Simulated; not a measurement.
All-electron atom: a nucleus of charge 106.6 with 106 electrons in [Rn] 5f14 6d4 7s2. Calculated with a radial shooting solver on a logarithmic mesh with Libxc functionals: Dirac Kohn-Sham, PBE, spin-unpolarised, spherical densities, point nucleus; open shells are shared between the two j in proportion to 2j + 1.

Unscreened Slater integrals over Kohn-Sham orbitals (eV). Large and small components are both included.

\begin{tabular}{lr}
integral & value \\ \hline
F0(6d5/2,6d5/2) & 11.074 \\
F2(6d5/2,6d5/2) & 5.7296 \\
F4(6d5/2,6d5/2) & 3.7640 \\
F0(6d5/2,6d3/2) & 11.498 \\
F2(6d5/2,6d3/2) & 5.9423 \\
G2(6d5/2,6d3/2) & 5.9153 \\
G4(6d5/2,6d3/2) & 3.8953 \\
F0(6d5/2,7s1/2) & 9.6003 \\
G2(6d5/2,7s1/2) & 3.8757 \\
F0(6d5/2,5f7/2) & 14.178 \\
F2(6d5/2,5f7/2) & 3.8771 \\
F4(6d5/2,5f7/2) & 1.8824 \\
G1(6d5/2,5f7/2) & 1.4951 \\
G3(6d5/2,5f7/2) & 1.2487 \\
G5(6d5/2,5f7/2) & 0.97848 \\
F0(6d3/2,6d3/2) & 11.977 \\
F2(6d3/2,6d3/2) & 6.2323 \\
F0(6d3/2,7s1/2) & 9.8391 \\
G2(6d3/2,7s1/2) & 3.5529 \\
F0(6d3/2,5f7/2) & 15.172 \\
F2(6d3/2,5f7/2) & 4.4900 \\
G3(6d3/2,5f7/2) & 1.5728 \\
G5(6d3/2,5f7/2) & 1.2220 \\
F0(7s1/2,7s1/2) & 8.7718 \\
F0(7s1/2,5f7/2) & 11.195 \\
G3(7s1/2,5f7/2) & 0.49707 \\
F0(5f7/2,5f7/2) & 28.786 \\
F2(5f7/2,5f7/2) & 14.495 \\
F4(5f7/2,5f7/2) & 9.5758 \\
F6(5f7/2,5f7/2) & 7.0789 \\
\end{tabular}

Cost: the run behind this took 0.32 s (wall time) on one thread (processor not recorded).
